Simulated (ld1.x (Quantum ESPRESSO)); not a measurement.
## Building the TM potential for Cr (Z = 24) (PBEsol, scalar-relativistic).

- Element: Cr (Z = 24)
- Generator: ld1.x (Quantum ESPRESSO) 7.5
- Type: norm-conserving Troullier–Martins (Kleinman–Bylander form)
- Functional: PBEsol
- Relativity: scalar-relativistic
- Frozen core: [Ne]
- Valence charge: 14
- Reference configuration: 3s2 3p6 3d5 4s0.5 4p0 (charge +0.5)
- Partial waves: 3s (bound): rc 1.30 bohr; 3d (bound): rc 1.25 bohr; 3p (bound): rc 0.80 bohr
- Local potential: the p channel
- Core correction: Bessel-smoothed model core inside 0.65 bohr

Occupied shells without a wave of their own: 4s. They enter only through the test configuration that unscreens the potential, and ld1.x also counts them in the model core charge.

All-electron outer shells of the reference configuration (PBEsol, scalar-relativistic, ld1.x):

```tsv
shell	level (eV)	outermost node (bohr)	outermost maximum (bohr)
2p	-563.47	–	0.20
3s	-77.05	0.36	0.78
3p	-48.64	0.33	0.80
4s	-6.85	1.12	2.68
3d	-6.21	–	0.84
4p	-3.30	1.24	3.48
```

Calculated quality:

```json
{"Cutoffs needed": "140 Ry and 230 Ry (the cutoffs (Ry, on a coarse ladder) from which the occupation-weighted sum of valence levels, in a spherical-Bessel basis at the reference potential, stays within 10 and 1 mRy of its value at 400 Ry)", "Ghost test": "no extra level below or beside the all-electron valence levels (s, d, p, f tested) (spherical-Bessel basis up to 400 Ry, 20 bohr box)", "Largest excitation error": "-313 meV (all-electron minus pseudo) for 3s2 3p6 3d4 4s0 4p0, out of 7 test configurations"}
```

ld1.x takes every shell without a wave as core, so the model core holds the 4s electrons as well and exchange and correlation see them twice. This cancels in the reference configuration, but the file is broken for other ones, and its errors say nothing about a proper core correction.

Generation and tests took about 1.9 s on one core of a shared server CPU.
